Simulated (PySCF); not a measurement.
Al(F)(Me)2(OH2) (C₂H₈AlFO), SMILES O.[CH3][Al]([CH3])[F] (of its parts, which are bonded in the computed structure), neutral, multiplicity 1. Atoms are numbered in the order given.

```xyz
13

Al     0.1851     0.1825     0.0494
F      1.0847    -0.6797    -1.1244
C      0.8715     0.0807     1.8772
H      1.2113    -0.9377     2.1327
H      0.1161     0.3770     2.6260
H      1.7372     0.7521     2.0167
C     -0.8356     1.7108    -0.6474
H     -1.6799     1.9945     0.0070
H     -1.2422     1.5313    -1.6590
H     -0.1958     2.6077    -0.7264
O     -1.1978    -1.3068    -0.1217
H     -2.0250    -1.0264    -0.5433
H     -0.7225    -1.8477    -0.7806
```

The structure is a stationary point at B3LYP-D3(BJ)/def2-SVP. The structure was generated by enumeration; whether it is a known compound was not checked.

These are PySCF with KT2/pcSseg-1 values and carry that method's errors.

GIAO shieldings, no solvent; atoms listed in one row are averaged. δ = σ(ref) − σ: ¹⁹F against CFCl3 (σ = 127.1 ppm); ¹³C against TMS (σ = 185.1 ppm); ¹H against TMS (σ = 31.47 ppm); ¹⁷O against H2O (σ = 330.4 ppm), references at their B3LYP-D3(BJ)/def2-TZVP geometries, non-relativistic.

```tsv
nucleus	atoms	count	δ (ppm)
¹⁹F	F2	1	-200.6
¹³C	C3, C7	2	-11.1
¹H	H13	1	3.34
¹H	H12	1	2.85
¹H	H4, H5, H6	3	-0.36
¹H	H8, H9, H10	3	-0.50
¹⁷O	O11	1	52.3
```
